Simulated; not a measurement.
H4BN, SMILES `BN` (charge 0, multiplicity 1).

Z-matrix (Å, degrees):
```
B
N 1 1.3876
H 2 1.0069 1 123.31
H 2 1.0069 3 113.38 1 -180.00
H 1 1.1928 2 119.04 3 179.99
H 1 1.1928 5 121.92 2 180.00
```
Charge 0, multiplicity 1.

Question: Give the natural occupations of the active orbitals, the CASSCF energy and the corrected energy for frozen-core SC-NEVPT2@CASSCF(2e,2o)/cc-pVTZ // B3LYP-D3(BJ)/def2-TZVP.

Answer: 
```json
{
  "natural_occupations": "1.98, 0.02",
  "CASSCF energy": "-81.5442 Ha",
  "corrected_energy": "-81.8518 Ha"
}
```
